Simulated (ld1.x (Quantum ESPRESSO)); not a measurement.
Building the TM semilocal potential for hafnium (LDA (PZ), scalar-relativistic).

| Property | Result |
| --- | --- |
| Element | hafnium |
| Generator | ld1.x (Quantum ESPRESSO) 7.5 |
| Type | norm-conserving Troullier–Martins (semilocal form) |
| Functional | LDA (PZ) |
| Relativity | scalar-relativistic |
| Frozen core | [Xe] |
| Valence charge | 18 |
| Reference configuration | 4f14 5d2 6s1.75 6p0 (charge +0.25) |
| Partial waves | 6p (bound, empty): rc 3.85 bohr; 5d (bound): rc 1.85 bohr; 4f (bound): rc 0.85 bohr; 6s (bound): rc 2.30 bohr |
| Local potential | the s channel |
| Core correction | Bessel-smoothed model core inside 0.55 bohr |

(1) Tests: 4f14 5d2 6s2 6p0; 4f14 5d2 6s1 6p0; 4f14 5d2 6s0 6p0; 4f14 5d2.5 6s1.5 6p0; 4f14 5d1 6s2 6p0; 4f13 5d3 6s1 6p0; 4f14 5d0 6s0 6p0. Which has the largest error in its energy relative to the reference configuration, and how large is it?

A Bessel basis up to 400 Ry misses an occupied level by 0.07 Ry, so cutoffs and ghosts were not judged.

Results:

(1) 4f14 5d0 6s0 6p0, with -807 meV (all-electron minus pseudo) on +76.45 eV.

Run time: the run behind this took 2.8 s of wall time on one thread (processor not recorded).
